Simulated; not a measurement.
Results at the PBE0-D4/def2-TZVP geometry: size of the dipole moment (B3LYP/def2-TZVPP) 0.61 D; HOMO–LUMO gap (PBE/def2-TZVPP) 4.10 eV; HOMO–LUMO gap (ωB97M-V/def2-TZVPP) 10.49 eV.

Each molecule was computed in one conformer, which needn't be the lowest.

Q: Which molecule gave them?
A. `C[CH2][Sb]1[CH]=[N]1`
B. `[OH][GeH2][SiH2][SiH3]`
C. `O[SiH]1C=C1F`
D. `CBSCN`

A: D. The others give `O[SiH]1C=C1F`: 1.38, 5.46, 12.15; `C[CH2][Sb]1[CH]=[N]1`: 2.04, 3.17, 8.60; `[OH][GeH2][SiH2][SiH3]`: 1.54, 5.01, 10.81.

B3LYP here is the variant with VWN-RPA as its local correlation; programs differ in this.

Wall times of runs on species here: PBE0-D4/def2-TZVP vibrational analysis (3 runs), 1.8 to 3.4 min each. They ran on 2 to 4 threads of Arm Neoverse V2 (where recorded). Some shared hosts; development build.
